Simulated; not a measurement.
Relaxations of different proposals for one formula. [NbF4]+, drawn as [F][Nb+]([F])([F])[F]. Multiplicity 1 throughout.

Atoms are numbered as in this geometry, which each start damages in one way:

```xyz
5

Nb    -0.0001     0.0011     0.0000
F      1.1659     0.8338    -1.0234
F      0.8493    -1.1100     1.0707
F     -1.1270    -0.9040    -1.0086
F     -0.8881     1.1791     0.9613
```
Charge +1, spin multiplicity 1.

Calculation: PBE0/def2-TZVP with def2 ECPs, restricted.

|  | start | first stationary point | final structure | point group | ΔE (kcal/mol) |
|---|---|---|---|---|---|
| A | bond Nb1-F4 stretched by 0.5 A | minimum | same bonds | Td | 0.0 |
| B | positions of Nb1 and F4 exchanged | minimum | same bonds | Td | 0.0 |
| C | all coordinates scaled by 0.88 | minimum | same bonds | Td | 0.0 |
| D | bond Nb1-F5 stretched by 1.4 A | minimum | same bonds | Td | 0.0 |

ΔE is the electronic energy of the final structure above the lowest one found. Bonds are judged by distance (1.2 times the sum of covalent radii, 1.32 for bridging hydrogen, 1.5 where pieces are held stiffly; atoms across a flat four-ring of two O, N, S or halogen bridges, and doubly bridged s-block atoms, are not joined). An optimiser finds the nearest stationary point, so a lower structure may exist.
B: The atoms move far (RMSD 1.45 Å between start and end) as Nb returns to the centre of the tetrahedron.
